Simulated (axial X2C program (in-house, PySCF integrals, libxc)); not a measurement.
**Spin–orbit effects down a group: molecules with Al, CCSD**

Computed with an in-house all-electron X2C program for linear molecules (integrals from PySCF), spin-free (one-electron X2C) or two-component (2c: spin–orbit coupling with atomic mean-field Coulomb and Gaunt terms, which also bring small scalar terms), in Dyall basis sets with cores contracted in-house; open shells are unrestricted.

Basis sets: Al dyall-v3z, At dyall-cv3z, Br dyall-cv3z, Cl dyall-av3z, I dyall-cv3z. Frozen shells (counts by l): AlCl Cl 2s1p, Al 2s1p, 10 electrons correlated; AlBr Br 3s2p1d, Al 2s1p, 10 electrons correlated; AlI I 4s3p2d, Al 2s1p, 10 electrons correlated; AlAt At 5s4p3d1f, Al 2s1p, 10 electrons correlated. Coupled cluster in natural virtuals with an MP2 remainder. Where the outer core of a metal is frozen, bonds come out longer and ionisation energies lower.

| molecule | spin-free state | Re (Å) | ωe (cm⁻¹) | De (eV) | 2c state | Re 2c (Å) | ωe 2c (cm⁻¹) | De 2c (eV) |
| --- | --- | --- | --- | --- | --- | --- | --- | --- |
| AlCl | M_S = 0, Λ = 0 | 2.156 | 475.0 | 4.99 | Ω = 0 | 2.156 | 475.0 | 4.94 |
| AlBr | M_S = 0, Λ = 0 | 2.315 | 378.7 | 4.37 | Ω = 0 | 2.316 | 378.4 | 4.22 |
| AlI | M_S = 0, Λ = 0 | 2.558 | 316.7 | 3.67 | Ω = 0 | 2.561 | 315.3 | 3.38 |
| AlAt | M_S = 0, Λ = 0 | 2.648 | 291.7 | 3.38 | Ω = 0 | 2.667 | 281.6 | 2.64 |

Task: Work out the shifts from the spin-free to the two-component result.

Result: 

| molecule | 2c state | ΔRe (Å) | Δωe (cm⁻¹) | ΔDe (eV) |
| --- | --- | --- | --- | --- |
| AlCl | Ω = 0 | 0.000 | noise | -0.05 |
| AlBr | Ω = 0 | 0.001 | -0.3 | -0.15 |
| AlI | Ω = 0 | 0.003 | -1.4 | -0.29 |
| AlAt | Ω = 0 | 0.019 | -10.1 | -0.74 |

Shifts of one unit in the last digit are rounding. Where the truncated virtual spaces of the two runs make Δωe unreliable it is marked noise.

Each entry is the lowest single determinant of a limited PBE0 search at one distance. De goes to single-determinant-based atoms at the same level (for ions the charge split of lowest energy) and is withheld (n/a) where an atom does not fit its ground term or J level. Main or longest-lived isotopes.

Time and hardware: 8 timed runs behind this (inputs of 2 atoms) needed 17 to 73 s of wall time each (median 31 s), on 1 to 2 threads of various Arm Neoverse and Intel Xeon processors. The hosts were shared, so the times are rough.
